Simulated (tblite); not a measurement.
Species: C₅H₅F₃O.
Numbering: `[CH2:1]=[CH:2][C:3]([O:4][CH2:5][F:6])=[C:7]([F:8])[F:9]` (hydrogens: H10, H11 on C1; H12 on C2; H13, H14 on C5)

Computed with GFN2-xTB (tblite), gas phase: L-BFGS steps from a force-field or distance-geometry start until the largest atomic force falls under 0.01 eV/Å.

Step 36: E = -855.8054 eV
```
atom  x, y, z in Å  |  force x, y, z in eV/Å
C1      1.8430   -0.8808    0.4539   -0.014   0.055   0.004
C2      1.3851    0.1634   -0.2271   -0.039   0.046  -0.021
C3      0.0503    0.7193   -0.0426   -0.043  -0.125   0.027
O4     -0.8099    0.1200    0.8600   -0.004  -0.014  -0.020
C5     -1.5400   -0.9640    0.3571    0.032   0.074  -0.021
F6     -2.4408   -1.3010    1.3000    0.002  -0.018   0.027
C7     -0.3715    1.8040   -0.7033    0.023   0.009   0.002
F8      0.3781    2.4928   -1.5564    0.007   0.007   0.011
F9     -1.5744    2.3494   -0.6083    0.038  -0.046   0.012
H10     2.8294   -1.2675    0.2794    0.047  -0.021   0.027
H11     1.2546   -1.3597    1.2174    0.003  -0.017   0.006
H12     1.9956    0.6641   -0.9632   -0.015   0.005  -0.036
H13    -2.0931   -0.6941   -0.5549   -0.075   0.054  -0.058
H14    -0.9074   -1.8464    0.1660    0.037  -0.011   0.039
```

Step 37: E = -855.8067 eV
```
atom  x, y, z in Å  |  force x, y, z in eV/Å
C1      1.8500   -0.8761    0.4569   -0.008   0.056   0.010
C2      1.3880    0.1614   -0.2323   -0.038   0.027  -0.005
C3      0.0510    0.7146   -0.0455   -0.028  -0.099   0.002
O4     -0.8083    0.1139    0.8574    0.007  -0.030  -0.036
C5     -1.5463   -0.9650    0.3552    0.012   0.053  -0.036
F6     -2.4434   -1.3020    1.3025    0.030  -0.012   0.018
C7     -0.3705    1.8029   -0.7018    0.032   0.000   0.010
F8      0.3810    2.4983   -1.5482    0.003  -0.010   0.012
F9     -1.5738    2.3478   -0.6073    0.042  -0.053   0.019
H10     2.8381   -1.2631    0.2866    0.014  -0.005   0.021
H11     1.2636   -1.3483    1.2270    0.008  -0.011  -0.011
H12     1.9969    0.6563   -0.9752   -0.048   0.001  -0.010
H13    -2.1065   -0.6897   -0.5513   -0.061   0.062  -0.052
H14    -0.9207   -1.8515    0.1538    0.035   0.020   0.059
```

Step 38: E = -855.8077 eV
```
atom  x, y, z in Å  |  force x, y, z in eV/Å
C1      1.8560   -0.8712    0.4592    0.007   0.037   0.017
C2      1.3897    0.1604   -0.2366   -0.021  -0.006   0.007
C3      0.0508    0.7091   -0.0487   -0.003  -0.042  -0.029
O4     -0.8078    0.1086    0.8544    0.011  -0.035  -0.038
C5     -1.5520   -0.9655    0.3530   -0.022   0.014  -0.042
F6     -2.4452   -1.3026    1.3056    0.050  -0.004   0.002
C7     -0.3683    1.8017   -0.7003    0.033  -0.015   0.017
F8      0.3847    2.5028   -1.5406    0.002  -0.025   0.012
F9     -1.5720    2.3458   -0.6066    0.032  -0.050   0.023
H10     2.8458   -1.2585    0.2928   -0.020   0.016   0.015
H11     1.2713   -1.3400    1.2334    0.011  -0.001  -0.025
H12     1.9974    0.6509   -0.9845   -0.074   0.001   0.010
H13    -2.1196   -0.6865   -0.5492   -0.033   0.058  -0.028
H14    -0.9315   -1.8556    0.1459    0.025   0.050   0.059
```

Step 39: E = -855.8088 eV
```
atom  x, y, z in Å  |  force x, y, z in eV/Å
C1      1.8608   -0.8663    0.4617    0.020   0.008   0.023
C2      1.3908    0.1595   -0.2401    0.002  -0.040   0.014
C3      0.0506    0.7038   -0.0512    0.020   0.019  -0.052
O4     -0.8067    0.1037    0.8520    0.008  -0.028  -0.031
C5     -1.5566   -0.9650    0.3501   -0.048  -0.025  -0.038
F6     -2.4454   -1.3037    1.3074    0.055   0.006  -0.014
C7     -0.3662    1.8001   -0.6984    0.026  -0.027   0.019
F8      0.3869    2.5055   -1.5348    0.007  -0.032   0.009
F9     -1.5705    2.3423   -0.6047    0.013  -0.037   0.025
H10     2.8513   -1.2551    0.2983   -0.040   0.034   0.010
H11     1.2773   -1.3325    1.2390    0.013   0.009  -0.031
H12     1.9962    0.6456   -0.9931   -0.086   0.005   0.022
H13    -2.1304   -0.6812   -0.5483   -0.001   0.042   0.004
H14    -0.9389   -1.8572    0.1399    0.010   0.067   0.039
```

Q: Estimate the geometry and energy of step 40. (The exact step hangs on the optimiser's Hessian estimate; all steps are aligned on step 39, rigid shifts and turns removed.)

A: E = -855.8098 eV, largest force 0.086 eV/Å
```
atom  x, y, z in Å  |  force x, y, z in eV/Å
C1      1.8649   -0.8615    0.4656    0.026  -0.019   0.022
C2      1.3917    0.1577   -0.2435    0.021  -0.063   0.018
C3      0.0514    0.6988   -0.0531    0.032   0.056  -0.057
O4     -0.8040    0.0984    0.8508   -0.001  -0.008  -0.018
C5     -1.5603   -0.9634    0.3461   -0.050  -0.047  -0.024
F6     -2.4439   -1.3060    1.3071    0.042   0.015  -0.023
C7     -0.3645    1.7977   -0.6957    0.012  -0.031   0.012
F8      0.3867    2.5063   -1.5307    0.015  -0.031   0.002
F9     -1.5697    2.3368   -0.6007   -0.008  -0.020   0.026
H10     2.8547   -1.2531    0.3042   -0.038   0.043   0.004
H11     1.2819   -1.3233    1.2458    0.011   0.012  -0.024
H12     1.9930    0.6386   -1.0028   -0.080   0.011   0.025
H13    -2.1387   -0.6717   -0.5482    0.022   0.018   0.032
H14    -0.9439   -1.8559    0.1329   -0.004   0.064   0.004
```

The energy changes by -0.0010 eV. The first-order estimate −F·Δx gives -0.0014 eV and the mean of the old and new forces, exact on a quadratic surface, -0.0010 eV. The step makes an angle of 76° with the force vector and moves no atom by more than 0.013 Å.

What follows is the cost of the whole relaxation. On Arm Neoverse N1, one thread, no GPU (shared host), this took 2.2 s of wall time.
